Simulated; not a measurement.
U, 92 electrons, occupied as [Rn] 5f3 6d1 7s2.

Method: Dirac Kohn-Sham, LDA (Slater exchange, Perdew-Wang correlation), spin-unpolarised, spherical densities, point nucleus; open shells fill j = l - 1/2 first; computed with a radial shooting solver on a logarithmic mesh with Libxc functionals.

Energy parts (eV):
| part | energy |
|---|---|
| total | -763791.79 |
| kinetic | 937113.77 |
| electron-nucleus | -1973286.47 |
| Hartree | 285019.99 |
| exchange-correlation | -12639.07 |

Orbitals (lengths in bohr, moments of r in powers of bohr; r(max) is where P^2 peaks):
orbital,occ.,eigenvalue (eV),<r^2>,r(max)
1s1/2,2,-115749.1,0.0002616,0.008117
2s1/2,2,-21617.42,0.003856,0.04855
2p1/2,2,-20845.27,0.002658,0.03464
2p3/2,4,-17019.39,0.003823,0.04359
3s1/2,2,-5455.650,0.02496,0.1370
3p1/2,2,-5104.994,0.02242,0.1269
3p3/2,4,-4223.572,0.02855,0.1447
3d3/2,4,-3668.299,0.02142,0.1112
3d5/2,6,-3489.445,0.02305,0.1159
4s1/2,2,-1388.602,0.1158,0.3050
4p1/2,2,-1230.864,0.1156,0.3009
4p3/2,4,-1000.812,0.1433,0.3356
4d3/2,4,-749.5838,0.1427,0.3233
4d5/2,6,-707.2936,0.1515,0.3332
4f5/2,6,-376.8369,0.1453,0.2831
4f7/2,8,-365.8194,0.1497,0.2875
5s1/2,2,-308.3707,0.4981,0.6337
5p1/2,2,-247.0873,0.5418,0.6522
5p3/2,4,-192.3577,0.6731,0.7247
5d3/2,4,-102.8643,0.8572,0.7842
5d5/2,6,-94.7706,0.9144,0.8082
6s1/2,2,-47.5148,2.428,1.350
6p1/2,2,-29.8376,3.071,1.474
6p3/2,4,-20.9211,4.066,1.673
7s1/2,2,-4.3337,18.58,3.470
5f5/2,3,-3.5137,2.827,1.057
5f7/2,0,-2.6922,3.099,1.078
6d3/2,1,-2.6701,12.09,2.365
6d5/2,0,-2.1852,13.94,2.499

The highest occupied level is 6d3/2 at -2.670 eV. The configuration is held as typed, so some empty levels lie below it. Summed over all electrons, <r^2> = 103.7 bohr^2, which gives a Langevin (diamagnetic) susceptibility term of -82.1 x 10^-6 cm^3/mol. The density falls to 0.001 e/bohr^3 at r = 5.35 bohr.

The calculation behind this took 0.3 s of wall time on one thread (processor not recorded).
